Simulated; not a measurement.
Polarisability of the uranium ion U6+, [Rn], at imaginary frequency. All-electron calculation, scalar-relativistic Kohn-Sham, LB94 model potential, spin-unpolarised, spherical densities, finite nucleus; Fermi nuclear charge, rms radius 5.8571 fm. Program: a radial shooting solver on a logarithmic mesh with Libxc functionals. Response by self-consistent Sternheimer equations with the Hartree and adiabatic LDA kernel, the relativistic mass of each level held fixed and spin-orbit coupling left out.

| w (hartree) | alpha1(iw) (bohr^3) | alpha2(iw) (bohr^5) |
|---|---|---|
| 0.00266 | 5.028 | 16.12 |
| 0.0143 | 5.027 | 16.11 |
| 0.0360 | 5.025 | 16.09 |
| 0.0697 | 5.016 | 16.01 |
| 0.118 | 4.993 | 15.82 |
| 0.186 | 4.944 | 15.41 |
| 0.280 | 4.841 | 14.67 |
| 0.413 | 4.640 | 13.51 |
| 0.605 | 4.273 | 11.93 |
| 0.892 | 3.661 | 10.05 |
| 1.35 | 2.792 | 7.875 |
| 2.12 | 1.818 | 5.376 |
| 3.59 | 0.9804 | 2.881 |
| 6.94 | 0.3976 | 1.073 |
| 17.5 | 0.09610 | 0.2144 |

Static values: alpha1 = 5.028 bohr^3 (0.7451 angstrom^3; uncoupled 8.484), alpha2 = 16.12 bohr^5, alpha3 = 69.73 bohr^7.

Time and hardware: the calculation behind this took 0.69 s of wall time on one thread (processor not recorded).
